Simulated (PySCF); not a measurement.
Input for PySCF:
```python
from pyscf import gto, scf, dft, solvent

mol = gto.M(
    atom='''
Si   -1.258520    0.725858    0.081656
F    -2.713013    0.614792   -0.614827
C    -0.265489   -0.810571   -0.391493
Si    1.447966   -0.971777    0.421251
C     2.506026    0.540356   -0.013520
H    -0.708434    1.958497   -0.466050
H    -1.553213    0.799134    1.505671
H    -0.849499   -1.696300   -0.138929
H    -0.145487   -0.833036   -1.475753
H     2.100407   -2.194270   -0.072810
H     1.296474   -1.067265    1.879599
H     2.074529    1.452187    0.389219
H     3.509226    0.444983    0.390370
H     2.597644    0.667108   -1.088485
''',
    basis='6-31g',
    charge=0,
    spin=0,
    verbose=3,
)

mf = dft.RKS(mol)
mf.xc = 'm062x'
mf = mf.PCM()
mf.with_solvent.method = 'IEF-PCM'
mf.with_solvent.eps = 32.613
mf.with_solvent.lebedev_order = 11
mf.kernel()
```

Task: What does this run give for the dipole moment, number of basis functions, HOMO-LUMO gap, Mulliken (on the basis functions themselves) charges in atom order, total energy?

Result: 
- dipole moment: 2.90 D
- number of basis functions: 71
- HOMO-LUMO gap: 11.05 eV
- Mulliken (on the basis functions themselves) charges in atom order: Si1 1.01, F2 -0.53, C3 -0.96, Si4 0.73, C5 -0.78, H6 -0.13, H7 -0.13, H8 0.23, H9 0.23, H10 -0.12, H11 -0.11, H12 0.19, H13 0.19, H14 0.19
- total energy: -760.2418 Eh

Task: Roughly what does it cost on one core?

Result: very roughly 26 core-seconds.
